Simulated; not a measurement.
Results of a calculation; reference values are marked as such.
All-electron atom: Sg+ in [Rn] 5f14 6d3 7s2. Level of theory: scalar-relativistic Kohn-Sham, LDA (Slater exchange, Perdew-Wang correlation), spin-unpolarised, spherical densities, point nucleus (a radial shooting solver on a logarithmic mesh with Libxc functionals).

Radial electron density D(r) = 4 pi r^2 rho(r):

r (bohr)   D(r) (e/bohr)
0.0006463          31.19
0.0007584          37.25
0.0008829          43.93
0.001036           51.99
0.001206           60.68
0.001416           70.92
0.001648           81.64
0.001934           93.81
0.002251           106.0
0.002642           119.0
0.003076           131.0
0.003609           142.7
0.004202           151.9
0.004931           158.9
0.00574            162.2
0.006736           161.8
0.007842           157.8
0.009203           151.0
0.01071            143.9
0.01257            138.6
0.01464            138.8
0.01718            146.9
0.01999            162.6
0.02346            184.4
0.02732            204.5
0.03206            217.1
0.03732            215.5
0.04379            200.5
0.05098            182.2
0.05983            172.4
0.06965            180.3
0.08174            201.1
0.09515            215.0
0.1117             205.9
0.13               176.7
0.1525             148.4
0.1776             144.3
0.2084             158.8
0.2426             163.5
0.2847             139.3
0.3315             100.5
0.389              70.43
0.4528             62.44
0.5314             63.70
0.6186             60.14
0.726              49.08
0.8451             37.11
0.9918             26.97
1.155              19.69
1.355              13.55
1.577              8.984
1.851              5.660
2.155              3.713
2.529              2.442
2.944              1.585
3.455             0.8954
4.022             0.4380
4.72              0.1640
5.494            0.04995
6.448            0.01051
7.506           0.001722
8.809          0.0001736

D(r) has 5 maxima, at r = 0.00612, 0.0339, 0.0982, 0.233, 0.536 bohr, and minima at 0.0135, 0.0603, 0.168, 0.456 bohr, inside which lie 1.79, 10.61, 30.24, 63.08 electrons.

Timing: the calculation behind this took 0.2 s of wall time on one thread (processor not recorded).
